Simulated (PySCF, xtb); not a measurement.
C₅H₆O₂, SMILES C#C[C@H]1O[C@@H](C)O1.

GFN2-xTB (xtb 6.7.1) at its own geometry gives an orbital gap of 5.70 eV and a dipole moment of 0.73 D.

Geometry: ωB97X-D3(BJ)/def2-SVP. The structure was generated by enumeration; whether it is a known compound was not checked.

Problem. What does PBE/def2-TZVP in PySCF give? (An estimate is asked for; the answer gives what the named calculation found.)

Solution. gap 4.81 eV (levels -6.05 and -1.24 eV), dipole 0.53 D.
